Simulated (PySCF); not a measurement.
Compound: Br3Si(SH), Br3HSSi.
Numbering: `[SH:1][Si:2]([Br:3])([Br:4])[Br:5]` (hydrogens: H6 on S1)

Structure used (PBE0-D3(BJ)/def2-SVP), in Å, numbered top down from 1:
```
atom  x, y, z in Å
S1     1.3999   -0.6870   -0.8768
Si2   -0.4041    0.0071   -0.0078
Br3   -0.5038    2.2163    0.0413
Br4   -2.0141   -0.7909   -1.2846
Br5   -0.6485   -0.7131    2.0697
H6     2.1768   -0.0284    0.0149
```

The closed-shell ground state was solved at several levels (PySCF, density fitting, gas phase). The calculation is non-relativistic and has no spin–orbit coupling, an omission that weighs most on bromine.

```json
{"level": "PBE0/cc-pVTZ", "basis functions": "211", "total energy (Eh)": "-8409.9525", "HOMO (eV)": "-8.06", "LUMO (eV)": "-1.46", "gap (eV)": "6.60", "dipole (D)": "1.01"}
{"level": "PBE0/pcSseg-0", "basis functions": "103", "total energy (Eh)": "-8400.2843", "HOMO (eV)": "-8.56", "LUMO (eV)": "-2.02", "gap (eV)": "6.54", "dipole (D)": "1.60"}
{"level": "PBE0/aug-cc-pVDZ", "basis functions": "171", "total energy (Eh)": "-8409.7067", "HOMO (eV)": "-8.08", "LUMO (eV)": "-1.67", "gap (eV)": "6.41", "dipole (D)": "0.98"}
{"level": "CAM-B3LYP/def2-SVPD", "basis functions": "182", "total energy (Eh)": "-8410.1735", "HOMO (eV)": "-9.40", "LUMO (eV)": "-0.65", "gap (eV)": "8.75", "dipole (D)": "0.99"}
{"level": "PBE0/pcSseg-1", "basis functions": "176", "total energy (Eh)": "-8408.9270", "HOMO (eV)": "-8.15", "LUMO (eV)": "-1.44", "gap (eV)": "6.71", "dipole (D)": "1.14"}
```

(1) Estimate the row for B97-2/pcSseg-2, a basis of 289 functions; the other rows only guide the guess.

(2) Over all these levels, which gives the widest orbital gap and which the narrowest?

(3) How much does the basis alone move the frontier levels among the 4 PBE0 rows?

(4) How far do the dipole and the HOMO energy spread over the levels?

## Answers

(1) Total energy -8413.1829 Eh, HOMO -7.86 eV, LUMO -1.56 eV, gap 6.30 eV, dipole 1.01 D.

(2) CAM-B3LYP/def2-SVPD (range-separated hybrid) has the widest, 8.75 eV, and B97-2/pcSseg-2 (global hybrid, 21 % exact exchange) the narrowest, 6.30 eV. Functional and basis both differ between the two, so the spread mixes both effects.

(3) The HOMO by 0.50 eV and the LUMO by 0.58 eV. By rising basis size (HOMO, LUMO in eV): pcSseg-0 -8.56, -2.02; aug-cc-pVDZ -8.08, -1.67; pcSseg-1 -8.15, -1.44; cc-pVTZ -8.06, -1.46.

(4) The dipole runs from 0.98 to 1.60 D (mean 1.12 D) and the HOMO from -9.40 to -7.86 eV.

Wall times with 6 atoms in the input: PBE0/pcSseg-0 NMR shielding, 15 s; PBE0/pcSseg-1 NMR shielding, 27 s; PBE0/aug-cc-pVDZ NMR shielding, 39 s; PBE0/cc-pVTZ NMR shielding, 49 s; TDDFT CAM-B3LYP/def2-SVPD, 65 s; B97-2/pcSseg-2 NMR shielding, 66 s. They ran on one thread (processor not recorded). Each time covers all that its run computed.
